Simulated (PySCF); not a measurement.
Constitutional and geometric isomers with formula CH3B2N. All species are isolated molecules in the gas phase. One relaxed conformer stands for each flexible species; it need not be the lowest. Strings in code marks are SMILES. All members: neutral, multiplicity 1. Level: ωB97X-D3(BJ)/def2-TZVP // PBE0-D3(BJ)/def2-TZVP (PySCF), beside PBE-D3(BJ)/def2-TZVP // PBE0-D3(BJ)/def2-TZVP (PySCF) at the same geometries. 

```
species                               HOMO–LUMO gap, PBE (eV)  HOMO–LUMO gap, ωB97X-D3(BJ) (eV)
------------------------------------  -----------------------  --------------------------------
`B=BN=C` (B–B–N–C torsion 35°)                           0.74                              6.72
`BB=C=N` (H–B–B–C torsion 105°)                          1.22                          withheld
`[H]/B=C/N=B` (B–C–N–B torsion 180°)                     2.21                              8.67
`B=NB=C` (B–N–B–C torsion 3°)                            2.46                              8.68
`NC1=BB1` (H–N–C–B torsion 178°)                         2.51                              8.78
`C=BB=N` (C–B–B–N torsion 20°)                           2.51                              9.01
`NB1B=C1` (H–N–B–C torsion 180°)                         3.12                              9.60
`B=C=BN` (C–B–N–H torsion 75°)                           3.40                              9.57
```

Q: Fit y = a + b·x, y being the HOMO–LUMO gap at the first level, to the 7 complete rows by least squares, with x = the PBE value in eV. Give a, b and the rms residual, and predict the withheld value.

A: Means of the 7 rows: x̄ = 2.4214, ȳ = 8.7186 eV. Σ(x − x̄)² = 4.3347 and Σ(x − x̄)(y − ȳ) = 4.8494, so b = 1.119 and a = ȳ − b·x̄ = 6.009 eV. The rms residual is 0.153 eV. At x = 1.22 the line gives 7.37 eV. The run for `BB=C=N` (H–B–B–C torsion 105°) gave 7.61 eV, so the line is off by 0.24 eV, within twice the rms residual.

Codes: PySCF.
